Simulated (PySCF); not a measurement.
**Po⁺ (polonium, charge +1): TPSS calculation**

Configuration: [Xe] 4f14 5d10 6s2 6p3, high-spin 4S determinant. Computed with PySCF 2.14 in cc-pVDZ-PP with ECP60MDF, with a scalar-relativistic core potential.

| Quantity | Value |
| --- | --- |
| Total energy | -237.4035 hartree |
| One-electron energy | -405.1061 hartree |
| Hartree (Coulomb) energy | 185.6737 hartree |
| Exchange-correlation energy | -17.9710 hartree |
| ⟨S²⟩ | 3.7512 |
| ⟨L²⟩ | 0.000 |
| Sum of ⟨r⟩ | 31.14 bohr |
| Sum of ⟨r²⟩ | 55.93 bohr² |
| Time after the integrals | 0.73 s of wall time on 1 thread of Neoverse-V2 (shared host) |

```json
{"shell": "5s α", "electrons": "1", "mean orbital energy (eV)": "-180.74", "rms radius, mean of both spins (bohr)": "0.870"}
{"shell": "5s β", "electrons": "1", "mean orbital energy (eV)": "-180.47", "rms radius, mean of both spins (bohr)": "0.870"}
{"shell": "5p α", "electrons": "3", "mean orbital energy (eV)": "-116.23", "rms radius, mean of both spins (bohr)": "0.987"}
{"shell": "5p β", "electrons": "3", "mean orbital energy (eV)": "-116.02", "rms radius, mean of both spins (bohr)": "0.987"}
{"shell": "5d α", "electrons": "5", "mean orbital energy (eV)": "-41.722", "rms radius, mean of both spins (bohr)": "1.26"}
{"shell": "5d β", "electrons": "5", "mean orbital energy (eV)": "-41.291", "rms radius, mean of both spins (bohr)": "1.26"}
{"shell": "6s α", "electrons": "1", "mean orbital energy (eV)": "-25.762", "rms radius, mean of both spins (bohr)": "2.15"}
{"shell": "6s β", "electrons": "1", "mean orbital energy (eV)": "-23.621", "rms radius, mean of both spins (bohr)": "2.15"}
{"shell": "6p α", "electrons": "3", "mean orbital energy (eV)": "-13.887", "rms radius, mean of both spins (bohr)": "2.79"}
```

Energies and moments cover only the electrons outside the core potential. Spin-orbit coupling, which splits the p, d and f shells strongly at this Z, is absent. Spin-orbit coupling is strong in this species (close to jj coupling), so the high-spin LS determinant is a model state, not a physical level.
